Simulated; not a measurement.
# Nudged elastic band run: Cl5Ge

Input file:

```yaml
crystal:
  periodic: [false, false, false]
  atoms:
    - { symbol: Ge, position_ang: [0.001256, 0.0, -0.164178] }
    - { symbol: Cl, position_ang: [0.004235, 0.0, 1.958473] }
    - { symbol: Cl, position_ang: [2.002131, 0.0, -0.876631] }
    - { symbol: Cl, position_ang: [-1.000744, 1.733461, -0.872495] }
    - { symbol: Cl, position_ang: [-1.000744, -1.733461, -0.872495] }
    - { symbol: Cl, position_ang: [-0.003834, 0.0, 5.889426] }
magnetization:
  spin_polarized: true
  initial_magnetization: 1
basis:
  gaussian: { orbitals: def2-SVP }
hamiltonian:
  xc: hf
neb:
  order_check: false
  images: 5
  f_tol: 0.05
  max_iterations: 60
  final_atoms:
    - { symbol: Ge, position_ang: [0.00058281, 0.0, -0.88446619] }
    - { symbol: Cl, position_ang: [-0.00021601, 0.0, 4.40743489] }
    - { symbol: Cl, position_ang: [2.01996165, 0.0, -1.62911951] }
    - { symbol: Cl, position_ang: [-1.00916935, 1.748869, -1.62895402] }
    - { symbol: Cl, position_ang: [-1.00916935, -1.748869, -1.62895402] }
    - { symbol: Cl, position_ang: [0.00031026, 0.0, 6.42615885] }
  initial_path:
    images:
      - { positions_ang: [[0.001256, 0.0, -0.164178], [0.004235, 0.0, 1.958473], [2.002131, 0.0, -0.876631], [-1.000744, 1.733461, -0.872495], [-1.000744, -1.733461, -0.872495], [-0.003834, 0.0, 5.889426]] }
      - { positions_ang: [[0.0008206, 0.0, -0.10945199], [0.0028556, 0.0, 2.12898201], [2.03255593, 0.0, -0.83089552], [-1.0157274, 1.759474, -0.82807592], [-1.0157274, -1.759474, -0.82807592], [-0.00247732, 0.0, 5.52961734]] }
      - { positions_ang: [[0.00038519, 0.0, -0.05472598], [0.00147619, 0.0, 2.29949101], [2.06298086, 0.0, -0.78516004], [-1.03071081, 1.785487, -0.78365683], [-1.03071081, -1.785487, -0.78365683], [-0.00112063, 0.0, 5.16980868]] }
      - { positions_ang: [[-5.021e-05, 0.0, 2.0e-08], [9.679e-05, 0.0, 2.47000002], [2.09340579, 0.0, -0.73942457], [-1.04569421, 1.8115, -0.73923775], [-1.04569421, -1.8115, -0.73923775], [0.00023605, 0.0, 4.81000002]] }
      - { positions_ang: [[0.0001608, 0.0, -0.29482205], [-7.48e-06, 0.0, 3.11581164], [2.06892441, 0.0, -1.03598955], [-1.03351926, 1.790623, -1.03580984], [-1.03351926, -1.790623, -1.03580984], [0.00026079, 0.0, 5.34871963]] }
      - { positions_ang: [[0.0003718, 0.0, -0.58964412], [-0.00011175, 0.0, 3.76162327], [2.04444303, 0.0, -1.33255453], [-1.0213443, 1.769746, -1.33238193], [-1.0213443, -1.769746, -1.33238193], [0.00028553, 0.0, 5.88743924]] }
      - { positions_ang: [[0.00058281, 0.0, -0.88446619], [-0.00021601, 0.0, 4.40743489], [2.01996165, 0.0, -1.62911951], [-1.00916935, 1.748869, -1.62895402], [-1.00916935, -1.748869, -1.62895402], [0.00031026, 0.0, 6.42615885]] }
```

Run as:

```bash
$ dft run input.yaml --threads 4 --pin off --max-ram 5120MiB --backend cpu --events-out ev --progress --plain --runs-dir out
```

Output, in part (warnings, iteration lines, the closing report on the highest movable image, with atoms numbered from 0):

```
NEB end point (image 0): max|allowed force component| = 4.313e-3 eV/Å (the criterion of neb.relax_end_points is 1.000e-2)
NEB end point (image 6): max|allowed force component| = 2.554e-3 eV/Å (the criterion of neb.relax_end_points is 1.000e-2)
NEB iter   1: max|band force component| = 5.224e0 eV/Å  barrier→ = 2.7069 eV  barrier← = 0.3419 eV  Δτ_max = 0.1938 Å  (2170 SCF iters)
NEB iter   2: max|band force component| = 3.895e0 eV/Å  barrier→ = 2.5624 eV  barrier← = 0.1974 eV  Δτ_max = 0.1997 Å  (381 SCF iters)
NEB iter   3: max|band force component| = 5.840e0 eV/Å  barrier→ = 2.8556 eV  barrier← = 0.4905 eV  Δτ_max = 0.1014 Å  (382 SCF iters)
NEB iter   4: max|band force component| = 9.675e-1 eV/Å  barrier→ = 2.6128 eV  barrier← = 0.2478 eV  Δτ_max = 0.2000 Å  (352 SCF iters)
NEB iter   5: max|band force component| = 1.121e0 eV/Å  barrier→ = 2.7083 eV  barrier← = 0.3433 eV  Δτ_max = 0.1272 Å  (386 SCF iters)
NEB iter   6: max|band force component| = 1.470e0 eV/Å  barrier→ = 2.5865 eV  barrier← = 0.2214 eV  Δτ_max = 0.0620 Å  (400 SCF iters)
NEB iter   7: max|band force component| = 1.340e0 eV/Å  barrier→ = 2.5272 eV  barrier← = 0.1622 eV  Δτ_max = 0.0630 Å  (364 SCF iters)
NEB iter   8: max|band force component| = 1.205e0 eV/Å  barrier→ = 2.4927 eV  barrier← = 0.1276 eV  Δτ_max = 0.0308 Å  (350 SCF iters)
NEB iter   9: max|band force component| = 4.886e-1 eV/Å  barrier→ = 2.4097 eV  barrier← = 0.0447 eV  CI = image 3  Δτ_max = 0.0155 Å  (362 SCF iters)
NEB iter  10: max|band force component| = 5.117e-1 eV/Å  barrier→ = 2.4127 eV  barrier← = 0.0477 eV  CI = image 3  Δτ_max = 0.0310 Å  (333 SCF iters)
NEB iter  11: max|band force component| = 9.520e-1 eV/Å  barrier→ = 2.4273 eV  barrier← = 0.0622 eV  CI = image 3  Δτ_max = 0.0621 Å  (320 SCF iters)
NEB iter  12: max|band force component| = 1.434e0 eV/Å  barrier→ = 2.4638 eV  barrier← = 0.0987 eV  CI = image 3  Δτ_max = 0.1241 Å  (370 SCF iters)
NEB iter  13: max|band force component| = 1.422e0 eV/Å  barrier→ = 2.5223 eV  barrier← = 0.1572 eV  CI = image 3  Δτ_max = 0.2000 Å  (353 SCF iters)
NEB iter  14: max|band force component| = 3.657e-1 eV/Å  barrier→ = 2.5275 eV  barrier← = 0.1624 eV  CI = image 3  Δτ_max = 0.0606 Å  (362 SCF iters)
NEB iter  15: max|band force component| = 1.568e-1 eV/Å  barrier→ = 2.5219 eV  barrier← = 0.1569 eV  CI = image 3  Δτ_max = 0.0337 Å  (332 SCF iters)
NEB iter  16: max|band force component| = 6.868e-2 eV/Å  barrier→ = 2.5201 eV  barrier← = 0.1550 eV  CI = image 3  Δτ_max = 0.0078 Å  (357 SCF iters)
NEB iter  17: max|band force component| = 2.241e-2 eV/Å  barrier→ = 2.5201 eV  barrier← = 0.1550 eV  CI = image 3  Δτ_max = 0.0000 Å  (1069 SCF iters)
Total energy: -118966.21982182 eV, -4371.9279402517 hartree
Atom 0 at    -0.000628     0.000001    -0.125892 Å, force     0.000188     0.000000     0.004419 eV/Å
Atom 1 at    -0.000781    -0.000000     2.810019 Å, force    -0.000151    -0.000000    -0.020378 eV/Å
Atom 2 at     2.019901     0.000000    -0.845111 Å, force     0.001136    -0.000000    -0.000329 eV/Å
Atom 3 at    -1.009195     1.748835    -0.849965 Å, force    -0.000533     0.000911     0.000201 eV/Å
Atom 4 at    -1.009196    -1.748836    -0.849964 Å, force    -0.000533    -0.000911     0.000201 eV/Å
Atom 5 at     0.002198    -0.000000     4.923011 Å, force    -0.000106     0.000000     0.015885 eV/Å
Dipole moment:    -0.000444     0.000000     0.171842 e Å
```

The run converged. Neighbouring images differ by up to 1.8 eV, so the band resolves the path poorly. A vibrational analysis at the climbing image gives one clearly imaginary mode, 287i cm⁻¹: a first-order saddle point.

Final band (atoms are numbered from 1 in the order of the input):

| image | path coordinate (Å) | energy (eV) | Ge1–Cl2 (Å) | Cl2–Cl6 (Å) |
| --- | --- | --- | --- | --- |
| 0 | 0.00 | 0.00 | 2.12 | 3.93 |
| 1 | 0.50 | 0.03 | 2.13 | 3.38 |
| 2 | 1.01 | 0.73 | 2.34 | 2.69 |
| 3 | 1.51 | 2.52 | 2.94 | 2.11 |
| 4 | 2.41 | 2.39 | 3.75 | 2.02 |
| 5 | 3.30 | 2.37 | 4.52 | 2.02 |
| 6 | 4.20 | 2.37 | 5.29 | 2.02 |

The run took 6.4 min on 4 threads of Arm Neoverse V2, with other jobs on the host, peak memory 0.88 GiB.
